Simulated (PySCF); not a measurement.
Isomers of C5H7F3O. The calculation used PySCF, TDDFT B3LYP/def2-SVPD, vertical, gas phase, core orbitals frozen in the response. Geometries: PBE0-D3(BJ)/def2-SVP; one conformer of each isolated species. Triplets are in the Tamm–Dancoff approximation.

A. `FC(=C([C@H](O)CC)F)F`
B. `C[C@@H]1[C@@H](F)[C@H]1OC(F)F`
C. `C=C[C@](C)(F)OC(F)F`
D. `C[C@@H]1[C@@H](F)[C@@H]1OC(F)F`

Lowest singlet levels (six at most, fewer where fewer were computed) with oscillator strengths:

1. 195 nm (f 0.004); 191 nm (f 0.009); 176 nm (f 0.140); 173 nm (f 0.001); 169 nm (f 0.013); 167 nm (f 0.038); T1 4.45 eV
2. 172 nm (f 0.007); 165 nm (f 0.007); 161 nm (f 0.008); 157 nm (f 0.010); 155 nm (f 0.002); 149 nm (f 0.004); T1 6.97 eV
3. 173 nm (f 0.004); 162 nm (f 0.004); 161 nm (f 0.001); 159 nm (f 0.012); 154 nm (f 0.004); 150 nm (f 0.017); T1 6.94 eV
4. 176 nm (f 0.027); 168 nm (f 0.288); 162 nm (f 0.078); 155 nm (f 0.002); 149 nm (f 0.003); 148 nm (f 0.013); T1 4.42 eV

Question: Which spectrum belongs to which structure?

Answer: 1 = A, 2 = B, 3 = D, 4 = C.
- A: S1 at 6.34 eV, HOMO→LUMO+1 (91%); Löwdin shares by element: HOMO carbon 57% or more, fluorine 23% or more (atoms not listed hold the other 21%); LUMO carbon 49% or more, fluorine 14% or more (atoms not listed hold the other 37%); HOMO -7.23 and LUMO -0.02 eV.
- B: S1 at 7.22 eV, HOMO→LUMO (76%), HOMO→LUMO+1 (22%); Löwdin shares by element: HOMO carbon 38% or more, oxygen 21%, fluorine 15% or more (atoms not listed hold the other 26%); LUMO carbon 27% or more, hydrogen 25% or more (atoms not listed hold the other 48%); HOMO -7.99 and LUMO 0.28 eV.
- C: S1 at 7.03 eV, HOMO-1→LUMO (88%), HOMO→LUMO (9%); Löwdin shares by element: HOMO carbon 84% or more (atoms not listed hold the other 16%); LUMO carbon 69% or more, hydrogen 11% or more (atoms not listed hold the other 20%); HOMO -8.21 and LUMO -0.93 eV.
- D: S1 at 7.17 eV, HOMO→LUMO (95%); Löwdin shares by element: HOMO carbon 39% or more, oxygen 18%, fluorine 16% or more (atoms not listed hold the other 28%); LUMO hydrogen 24% or more, carbon 12% or more, oxygen 10% (atoms not listed hold the other 54%); HOMO -7.93 and LUMO 0.28 eV.
B and D have S1 within 0.06 eV of each other; their strongest listed levels stand at 7.90 eV (f 0.010) and 8.29 eV (f 0.017).
C and D have S1 within 0.15 eV of each other; their strongest listed levels stand at 7.39 eV (f 0.288) and 8.29 eV (f 0.017).

Without π bonds the low states are Rydberg-like; a valence basis with one diffuse set may place them up to an eV too high.

Cost: 4 timed runs behind this (TDDFT B3LYP/def2-SVPD; inputs of 16 atoms) took 3.1 to 7.4 min of wall time each, on one thread of various Arm Neoverse processors. The hosts were shared, so the times are rough.
